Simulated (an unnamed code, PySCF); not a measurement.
Noncovalent pair: AsH3 (SMILES [AsH3]) (first 4 atoms) with H4OSi (SMILES O[SiH3]); geometry from B3LYP-D3(BJ)/def2-TZVP.
(charge 0, multiplicity 1):
```xyz
10

As    -0.371    -0.127    -0.245
H     -1.827    -0.187    -0.675
H      0.150    -0.509    -1.620
H     -0.257     1.365    -0.515
O      0.745    -1.331     2.915
Si     0.623    -0.073     3.971
H      0.487    -1.163     1.999
H      1.508     1.059     3.593
H      1.028    -0.596     5.291
H     -0.766     0.451     4.048
```

Monomers are frozen at their geometry in the pair; levels with a basis set take the counterpoise correction.

Frozen-core correlation. Filled d and f shells under p-block atoms count as core. CBS: X⁻³ extrapolation of the correlation energy, Hartree–Fock from the larger set.

Programs: the unnamed code with Gaussian orbitals; PySCF for the dispersion terms.

Problem. Predict the interaction energy from PBE0-D3(BJ)/def2-TZVPPD.

Solution. -3.7 kcal/mol
